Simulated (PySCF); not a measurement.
## Fr: electron affinity

Fr⁻ [Rn] 7s2 (1S) → Fr [Rn] 7s1 (2S), as a difference of total energies. Calculation: PySCF 2.14, in aug-cc-pVTZ-X2C (10s9p7d4f, 100 functions); the spin-free X2C one-electron Hamiltonian (Gaussian nucleus). Correlated levels: valence: [Rn] frozen. The calculations carry no spin-orbit coupling.

```csv
method,electron affinity (eV)
UHF,-0.060
MP2 (valence),0.271
SCS-MP2 (valence),0.338
CCSD (valence),0.421
```

A negative affinity means that the anion lies above the atom at that level of theory.

With two correlated electrons CCSD is exact in that space.

The coupled-cluster amplitudes are large for Fr⁻ (T1 above 0.03 or a double amplitude above 0.15), so a single reference is strained.
